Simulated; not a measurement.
Program: an electronic-structure code. Geometries: PBE0-D4/def2-TZVP. ΔE: electronic, gas phase. CCSD(T)/CBS is the MP2 limit (def2-TZVPP, def2-QZVPP) plus CCSD(T) − MP2 in def2-TZVPP, frozen cores. Functionals use def2-TZVPP. For Ge, V outer-core shells are correlated without core-valence functions, which leaves a few kJ/mol of doubt a bond. Scalar relativity is left out up to krypton. Each species was taken in one conformer, which may not be the lowest.

`[CH3][V](=[NH])([OH])[F]` + `[NH2][Ge][OH]` → `[NH]=[V]([OH])([OH])[F]` + `[CH3][Ge][NH2]`  (redistribution)

```tsv
level	ΔE (eV)
revPBE-D4	-0.56
r2SCAN-D4	-0.52
BLYP	-0.49
SCS-MP2/def2-QZVPP	-0.49
```

What does CCSD(T)/CBS give? (Estimate.)

The calculation gave: -0.42 eV. The listed levels differ from it by -0.14, -0.10, -0.07, -0.07 eV.

Largest T1 diagnostic among the species: 0.031, so the coupled-cluster value is less sure than usual.

From BLYP to BHLYP (50 % exact exchange), in def2-TZVPP and without D4, ΔE moves by +0.15 eV. Leaving LDA and LC-ωPBE aside and taking each functional with its dispersion term where it has one, the values, not all of them listed here, spread over 0.21 eV, from revPBE-D4 to BHLYP-D4. LDA lies −0.05 eV from PBE without D4.

CCSD(T)/CBS has its own doubt, a few kJ/mol and more with outer-core shells, so smaller differences from it don't rank the levels.

Wall-clock times of runs on species here (6 to 10 atoms): revPBE-D4/def2-TZVPP single point (4 runs), 0.75 to 5 s each; PBE0-D4/def2-TZVP vibrational analysis (4 runs), 29 s to 7.5 min each. They ran on 2 to 4 threads of various AMD EPYC, Arm Neoverse and Intel Xeon processors (where recorded). Some hosts were shared with other jobs. The program was a development build.
